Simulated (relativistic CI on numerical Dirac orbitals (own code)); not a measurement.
# Lr4+: 5d photoemission

Computed with this model: Dirac-Coulomb-Breit CI, orbitals from a KLI potential per configuration, QED by a radiative potential, valence Slater integrals scaled by 0.9, multiplet model of photoemission in the sudden approximation; configurations [Rn] 5f13 → [Xe] 4f14 5d9 5f13 6s2 6p6; 80 K; Lorentzian 1.12 eV and Gaussian 0.6 eV FWHM. Energies are those of the free ion, without screening or charge transfer. The energies are binding energies and can lie tens of eV above those of solids. S is read from ⟨S²⟩ = S(S + 1).

Field parameters in Wybourne normalisation; cubic f-shell fields have B⁴₄ = √(5/14) B⁴₀ and B⁶₄ = −√(7/2) B⁶₀. The field is a parameter set, without covalency.

free ion: ground-state S = 0.50, centroid 220.42 eV. Peaks (eV, height): 208.6 (100), 212.6 (38), 214.4 (52), 217.6 (94), 230.8 (73), 235.4 (66).

Oh, B40 = 9120, B60 = 910 cm⁻¹: ground-state S = 0.50, centroid 220.42 eV. Peaks (eV, height): 208.8 (100), 212.6 (33), 214.6 (48), 217.8 (83), 231.0 (79), 235.6 (59).

D4h, B20 = -4720, B40 = 290, B44 = 4110, B60 = -1610, B64 = -570 cm⁻¹: ground-state S = 0.50, centroid 220.42 eV. Peaks (eV, height): 208.6 (100), 209.8 (80), 212.8 (39), 214.4 (50), 217.8 (93), 230.8 (78), 235.4 (64).

Strongest unbroadened transitions for free ion:

| Energy (eV) | Relative strength |
| --- | --- |
| 208.54 | 100.0 |
| 209.72 | 66.6 |
| 212.49 | 32.0 |
| 214.22 | 31.1 |
| 214.59 | 18.4 |
| 214.72 | 5.5 |
| 217.09 | 6.6 |
| 217.28 | 37.1 |
| 217.80 | 12.6 |
| 217.83 | 64.9 |
| 219.34 | 10.0 |
| 228.67 | 2.9 |
| 230.56 | 63.4 |
| 231.56 | 50.5 |
| 231.75 | 2.1 |
| 232.82 | 36.2 |
| 235.45 | 73.3 |
| 236.48 | 1.7 |
